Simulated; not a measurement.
Mt I, 109 electrons, occupied as [Rn] 5f14 6d8 7s1 (a chosen configuration; the ground configuration is not known). All-electron calculation, Dirac Kohn-Sham, BLYP, spin-unpolarised, spherical densities, finite nucleus; open shells are shared between the two j in proportion to 2j + 1; Fermi nuclear charge, rms radius 6.02 fm (estimated from 0.836 A^(1/3) + 0.57 fm). Program: a radial shooting solver on a logarithmic mesh with Libxc functionals.

Unscreened Slater integrals over Kohn-Sham orbitals (hartree). Large and small components are both included.

integral            value
F0(6d5/2,6d5/2)   0.42704
F2(6d5/2,6d5/2)   0.21783
F4(6d5/2,6d5/2)   0.14255
F0(6d5/2,6d3/2)   0.44783
F2(6d5/2,6d3/2)   0.22882
G2(6d5/2,6d3/2)   0.22747
G4(6d5/2,6d3/2)   0.14951
F0(6d5/2,7s1/2)   0.36291
G2(6d5/2,7s1/2)   0.14198
F0(6d5/2,6p3/2)   0.51037
F2(6d5/2,6p3/2)   0.23821
G1(6d5/2,6p3/2)   0.26548
G3(6d5/2,6p3/2)   0.16519
F0(6d3/2,6d3/2)   0.47182
F2(6d3/2,6d3/2)   0.24398
F0(6d3/2,7s1/2)   0.37426
G2(6d3/2,7s1/2)   0.12813
F0(6d3/2,6p3/2)   0.54664
F2(6d3/2,6p3/2)   0.26894
G1(6d3/2,6p3/2)   0.31767
G3(6d3/2,6p3/2)   0.19752
F0(7s1/2,7s1/2)   0.32820
F0(7s1/2,6p3/2)   0.40304
G1(7s1/2,6p3/2)  0.054142
F0(6p3/2,6p3/2)   0.67523
F2(6p3/2,6p3/2)   0.36902

The calculation behind this took 0.32 s on one thread (processor not recorded).
